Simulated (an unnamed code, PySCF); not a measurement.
C$_{2}$H$_{9}$AlO$_{3}$Si, singlet, geometry from GFN2-xTB (such geometries of metal compounds can be far from the true shape), atoms displaced at random by about 0.08 Å a coordinate. Base run: PBE/STO-3G, gradient (PySCF).

Input for PySCF:
```python
from pyscf import gto, scf, dft

mol = gto.M(
    atom='''
Si   -1.48137433   -0.38013032    0.80749330
C    -1.85841246   -2.17620059    0.11834484
C    -2.78963827    0.94963658   -0.13703318
O     0.08742433    0.13584912    0.33840263
Al    1.59110159    0.45140306   -0.35315297
O     2.87430270    0.93199145    0.65837315
O     1.69855374    0.35308096   -1.89003443
H    -1.52288929   -0.32690666    2.21457698
H    -1.71007295   -2.31914793   -0.90953005
H    -2.81088483   -2.58962962    0.48332943
H    -0.99945096   -2.91592804    0.68102075
H    -2.47736668    0.95066687   -1.15742308
H    -2.43746847    1.90345508    0.14443147
H    -3.80171658    0.56153164    0.00610163
H     3.00250212    0.93906791    1.60441531
H     2.32030377    0.53309151   -2.52495859
''',
    basis='sto-3g',
    verbose=4,
)

mf = dft.RKS(mol)
mf.xc = 'pbe'
mf.kernel()
g = mf.nuc_grad_method()
grad = g.kernel()
```

Programs used: unnamed code, PySCF; a row that names a program was run with it.

The coordinate followed is z of atom 14.

Variants of this job, named by their change:

```csv
change,dE/dx (Eh/bohr),net force (Eh/bohr)
base,-0.002203,0.000038
grid_response = on,-0.002200,0.000000
conv_tol = 1e-4,-0.002205,0.000038
finite difference step (bohr) = 1e-3; conv_tol = 1e-11,-0.002200,-
grids.level = 1; grid_response = on,-0.002192,0.000000
density fitting = on,-0.002204,0.000038
grids.level = 5; grid_response = off,-0.002202,0.000044
code = unnamed,-0.002202,0.000000
finite difference step (bohr) = 0.05; conv_tol = 1e-11,-0.002177,-
grids.level = 0; grid_response = off,-0.002330,0.002521
grids.level = 1; grid_response = off,-0.002200,0.000327
conv_tol = 1e-11,-0.002203,0.000038
```

The net force is zero for an exact gradient.
